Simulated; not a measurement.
Results of a calculation; reference values are marked as such.
Q: All-electron atom: neutral flerovium in [Rn] 5f14 6d10 7s2 7p2 (a chosen configuration; the ground configuration is not known). Code: a radial shooting solver on a logarithmic mesh with Libxc functionals. Model: scalar-relativistic Kohn-Sham, BLYP, spin-polarised, spherical densities, point nucleus; open shells are filled with parallel spins first (spin-orbit coupling, left out, can overturn this in heavy ions). Some entries of the table are withheld. Estimate them.

orbital,occ.,eigenvalue (eV),<r> (bohr),r(max) (bohr)
1s up,1,-203931.8,0.009354,0.004909
1s down,1,-203931.8,0.009354,0.004909
2s up,1,-41930.42,0.03942,0.03273
2s down,1,-41930.42,0.03942,0.03273
2p up,3,-30724.04,0.04060,0.03108
2p down,3,-30724.04,0.04060,0.03108
3s up,1,-11278.35,0.1035,0.09544
3s down,1,-11278.35,0.1035,0.09544
3p up,3,-8305.357,0.1145,0.1054
3p down,3,-8305.351,0.1145,0.1054
3d up,5,-6637.609,0.1059,0.08759
3d down,5,-6637.604,0.1059,0.08759
4s up,1,-3251.878,0.2208,0.2121
4s down,1,-3251.869,0.2208,0.2121
4p up,3,-2294.448,0.2511,0.2407
4p down,3,-2294.439,0.2511,0.2407
4d up,5,-1660.607,0.2595,0.2436
4d down,5,-1660.599,0.2595,0.2436
4f up,7,-1081.080,0.2459,0.2049
4f down,7,-1081.071,0.2459,0.2049
5s up,1,-860.7926,0.4345,0.4219
5s down,1,-860.7767,0.4345,0.4219
5p up,3,-541.6814,0.5084,0.4889
5p down,3,-541.6670,0.5084,0.4889
5d up,5,-309.2707,0.5721,0.5371
5d down,5,-309.2522,0.5721,0.5371
6s up,1,-164.6492,0.8771,0.8295
6s down,1,-164.6068,0.8771,0.8295
5f up,7,(1),0.6729,0.5884
5f down,7,(2),0.6728,0.5884
6p up,3,-77.0858,1.106,1.015
6p down,3,-77.0509,1.105,1.016
6d up,5,(3),1.554,1.296
6d down,5,(4),1.543,1.294
7s up,1,-15.8029,2.163,1.877
7s down,1,-15.2770,2.144,1.865
7p up,2,(5),3.582,2.864

A: 
(1) 5f up eigenvalue (eV): -97.8176
(2) 5f down eigenvalue (eV): -97.7916
(3) 6d up eigenvalue (eV): -16.8371
(4) 6d down eigenvalue (eV): -16.6564
(5) 7p up eigenvalue (eV): -3.4298

Timing: the run behind this needed 0.44 s (wall time) on one thread (processor not recorded).
